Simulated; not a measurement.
Species: Lu II. Configuration: [Xe] 4f14 6s1 5d1 (not the ground configuration).

All-electron calculation, Dirac Kohn-Sham, LDA (Slater exchange, Perdew-Zunger correlation), spin-unpolarised, spherical densities, point nucleus; open shells fill j = l - 1/2 first. Program: a radial shooting solver on a logarithmic mesh with Libxc functionals.

Energy parts (hartree):
total: -14571.9737
kinetic: 16243.0132
electron-nucleus: -36232.9751
Hartree: 5711.0374
exchange-correlation: -293.0492

Orbitals (lengths in bohr, moments of r in powers of bohr; r(max) is where P^2 peaks; r(90%) holds 90 % of the orbital's charge):
| orbital | occ. | eigenvalue (hartree) | r(max) | <r^2> | r(90%) | small-component weight |
|---|---|---|---|---|---|---|
| 1s1/2 | 2 | -2319.483 | 0.01214 | 0.0005126 | 0.0351 | 7.11e-02 |
| 2s1/2 | 2 | -394.8320 | 0.06954 | 0.007868 | 0.127 | 1.60e-02 |
| 2p1/2 | 2 | -376.9667 | 0.05193 | 0.005645 | 0.112 | 1.61e-02 |
| 2p3/2 | 4 | -335.9410 | 0.05846 | 0.006854 | 0.122 | 1.46e-02 |
| 3s1/2 | 2 | -89.64266 | 0.1961 | 0.05168 | 0.312 | 5.21e-03 |
| 3p1/2 | 2 | -81.72790 | 0.1839 | 0.04759 | 0.304 | 5.15e-03 |
| 3p3/2 | 4 | -72.98001 | 0.1975 | 0.05431 | 0.324 | 4.74e-03 |
| 3d3/2 | 4 | -59.50729 | 0.1551 | 0.04239 | 0.296 | 4.63e-03 |
| 3d5/2 | 6 | -57.59585 | 0.1589 | 0.04424 | 0.302 | 4.52e-03 |
| 4s1/2 | 2 | -18.01742 | 0.4466 | 0.2584 | 0.688 | 1.70e-03 |
| 4p1/2 | 2 | -14.79641 | 0.4474 | 0.2682 | 0.707 | 1.61e-03 |
| 4p3/2 | 4 | -12.79775 | 0.4763 | 0.3057 | 0.755 | 1.45e-03 |
| 4d3/2 | 4 | -7.49451 | 0.4757 | 0.3403 | 0.814 | 1.26e-03 |
| 4d5/2 | 6 | -7.12962 | 0.4851 | 0.3549 | 0.832 | 1.22e-03 |
| 5s1/2 | 2 | -2.48955 | 1.043 | 1.548 | 1.70 | 3.48e-04 |
| 5p1/2 | 2 | -1.59677 | 1.133 | 1.972 | 1.94 | 2.75e-04 |
| 5p3/2 | 4 | -1.34156 | 1.224 | 2.335 | 2.11 | 2.33e-04 |
| 4f5/2 | 6 | -0.63611 | 0.4650 | 0.6800 | 1.23 | 7.77e-04 |
| 4f7/2 | 8 | -0.58001 | 0.4705 | 0.7160 | 1.26 | 7.56e-04 |
| 6s1/2 | 1 | -0.38394 | 2.898 | 12.47 | 4.85 | 4.37e-05 |
| 5d3/2 | 1 | -0.30580 | 1.773 | 7.218 | 3.94 | 8.00e-05 |
| 5d5/2 | 0 | -0.29127 | 1.838 | 7.756 | 4.08 | 7.40e-05 |

The highest occupied level is 5d3/2 at -8.321 eV. The density falls to 0.001 e/bohr^3 at r = 4.42 bohr. Summed over all electrons, <r^2> = 52.56 bohr^2, which gives a Langevin (diamagnetic) susceptibility term of -41.6 x 10^-6 cm^3/mol.

Timing: the run behind this took 0.23 s of wall time on one thread (processor not recorded).
